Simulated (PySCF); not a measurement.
Heavy-atom effects in `[OH][Zr]([F])([F])[F]`, F₃HOZr

Geometry:
```tsv
atom	x (Å)	y (Å)	z (Å)
Zr1	-0.018	-0.096	-0.473
O2	0.108	0.235	1.393
H3	0.164	0.390	2.335
F4	1.719	-0.303	-1.226
F5	-0.892	1.367	-1.325
F6	-1.017	-1.689	-0.774
```

[PySCF 2.14 with density-fitted X2C routines: GIAO shieldings; PBE0/pcJ-1 (dyall-v2z on Zr), isolated molecule, Gaussian nuclear model, structure from PBE0-D3(BJ)/def2-SVP]

Equivalent atoms are averaged.

Isotropic shieldings, Schrödinger Hamiltonian:
```json
{"atoms": "Zr1", "σ (ppm)": "1790"}
{"atoms": "F4/F5/F6", "σ (ppm)": "-2.6"}
{"atoms": "O2", "σ (ppm)": "108.1"}
{"atoms": "H3", "σ (ppm)": "28.54"}
```

Question: Give the shieldings of the two-component calculation and the changes.

Answer: 
| atoms | place against the nearest atom past Zn | scalar change | spin change | σ, full (ppm) |
| --- | --- | --- | --- | --- |
| Zr1 | itself | +104 | +391 | 2285 |
| F4/F5/F6 | bonded | +25.6 | +3.2 | 26.2 |
| O2 | bonded | +16.4 | -6.1 | 118.3 |
| H3 | 2 bonds away | +0.09 | -0.51 | 28.11 |

Scalar change: spin-free X2C less non-relativistic. Spin change: spin–orbit X2C less spin-free X2C; at a heavy nucleus it also holds the spin-dependent field terms, which shield all compounds of the element alike (a few ppm at F already). At H3 (2 bonds away): deshielded by 0.51 ppm, so its chemical shift rises against a spin-free estimate.

Question: How much does spin–orbit coupling lower the total energy, and what happens to the HOMO–LUMO gap?

Answer: With screened-nuclear spin–orbit coupling the energy falls by 5.2 eV, nearly all of it in the cores of the heavy atoms; the gap goes from 9.54 to 9.52 eV.

Time and hardware: 3 timed runs behind this (PBE0/pcJ-1 Zr:dyall-v2z NMR shielding; inputs of 6 atoms) took 33 s to 2.5 min of wall time each, on one thread of Arm Neoverse V1. The hosts were shared with other jobs.
